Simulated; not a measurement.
# Which method gave which barrier?

Saddle point of CH6F2Si2, closed shell (CH₆F₂Si₂ ([CH3][SiH2][SiH]([F])[F]) → CH₆Si ([CH3][SiH3]) + SiF₂; bonds formed: Si1–H3; bonds broken: Si1–Si2, Si2–H3), PBE0-D4/def2-TZVP structure:

Si1  (-0.467, -0.743, -0.309)
Si2  (0.654, 1.042, -1.377)
H3  (1.227, -0.369, -0.576)
F4  (1.492, 2.052, -0.457)
F5  (1.554, 0.843, -2.685)
H6  (0.024, -2.152, -0.323)
H7  (-1.785, -0.815, -1.008)
C8  (-0.640, -0.056, 1.417)
H9  (-1.145, 0.910, 1.417)
H10  (0.329, 0.049, 1.905)
H11  (-1.244, -0.760, 1.996)
(Å)

Basis: def2-TZVPP, with def2-QZVPP for the basis limit; cores frozen in the correlated methods. Extrapolation: Hartree–Fock as exp(−7.88 √X), correlation as X^−2.97. Four methods, as single points on the PBE0-D4 structures, gave these electronic barriers from the start structure: 209.7, 226.9, 237.7, 282.8 kJ/mol.

**Question.** The methods were, in alphabetical order, CCSD(T), HF, PBE-D4, PBE0-D4. Which gave which? (A judgement: the text doesn't fix the answer.)

**Answer.** Computed: PBE-D4 209.7; PBE0-D4 226.9; CCSD(T) 237.7; HF 282.8 kJ/mol. For comparison, CCSD(T) at an estimated basis limit (MP2 extrapolated from triple and quadruple zeta, plus CCSD(T) − MP2 in triple zeta) gives 236.3 kJ/mol.

T1 diagnostic: at most 0.014. The restricted Hartree–Fock reference is unstable towards an unrestricted one at one or more of these structures.

Losses and insertions of silylenes and their heavier kin drive the gas-phase chemistry of silicon and germanium vapour deposition.

Labels in which every atom is bracketed show which atoms are joined, not bond orders.

For scale, one of the runs: CCSD(T)/def2-TZVPP, 261 basis functions, launched by `dft run in.yaml --threads 8 --pin off --events-out ev --progress --plain --max-ram 19148MiB`. Hardware: 8 CPU threads of an Intel Xeon Platinum 8488C, shared host. Wall time 84 s; peak host memory 6.2 GiB.
